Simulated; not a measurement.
`C[Si@@H](O)[Si@H](O)Cl` → `[CH3]`• + `O[SiH][SiH](O)Cl`•  (homolysis of the C–Si bond)

Program: an electronic-structure code. Geometries: PBE0-D4/def2-TZVP. ΔE: electronic, gas phase. CCSD(T)/CBS adds triple-zeta CCSD(T) − MP2 to the extrapolated MP2 energy (def2 sets, frozen cores). This one scheme is used for every species. Functionals use def2-TZVPP. B3LYP here is the variant with VWN-RPA as its local correlation; programs differ in this. No spin–orbit coupling; open shells (•) take unrestricted orbitals. Each species was taken in one conformer, which may not be the lowest.

| level | ΔE (kcal/mol) | difference from CCSD(T)/CBS |
| --- | --- | --- |
| PBE-D4 | 87.9 | -4.3 |
| r2SCAN-D4 | 84.3 | -7.9 |
| PBE0-D4 | 88.5 | -3.7 |
| B3LYP-D4 | 86.8 | -5.4 |
| ωB97X-V | 92.8 | 0.6 |
| ωB97M-V | 92.8 | 0.6 |
| B2PLYP | 87.4 | -4.8 |
| PBE | 86.1 | -6.1 |
| r2SCAN | 83.7 | -8.5 |
| PBE0 | 86.9 | -5.3 |
| B3LYP | 84.0 | -8.2 |
| HF/def2-TZVPP | 65.4 | -26.8 |
| MP2/def2-TZVPP | 93.3 | 1.1 |
| SCS-MP2/def2-TZVPP | 92.4 | 0.2 |
| CCSD/def2-TZVPP | 88.1 | -4.1 |
| CCSD(T)/def2-TZVPP | 89.9 | -2.3 |
| HF/def2-QZVPP | 65.2 | -27.0 |
| MP2/def2-QZVPP | 94.5 | 2.3 |
| SCS-MP2/def2-QZVPP | 93.9 | 1.7 |
| HF/CBS(def2) | 65.2 | -27.0 |
| MP2/CBS(def2) | 95.5 | 3.3 |
| CCSD/CBS(def2) | 90.3 | -1.9 |
| CCSD(T)/CBS | 92.2 | 0 |

Largest T1 diagnostic among the species: 0.014.

From PBE to PBE0 (25 % exact exchange), in def2-TZVPP and without D4, ΔE moves by +0.7 kcal/mol. The D4 term adds +2.8 kcal/mol with B3LYP and +1.6 kcal/mol with PBE0; it sums over pairs of atoms, weighted by their polarisabilities, and B3LYP, whose exchange is more repulsive, gets the larger term.

CCSD(T)/CBS has its own doubt, a few kJ/mol and more with outer-core shells, so smaller differences from it don't rank the levels.

Wall times of runs on species here (4 to 13 atoms): B97M-V/def2-TZVPP single point, 1.1 s on 2 threads; PBE0-D4/def2-TZVP relaxation (3 runs), 1.4 to 96 s each on 2 threads, plus one NVIDIA H100 GPU for 2 of the runs. The processor was AMD EPYC 7R13 (where recorded). Some hosts and some GPUs were shared, so the times are rough. The program was a development build.
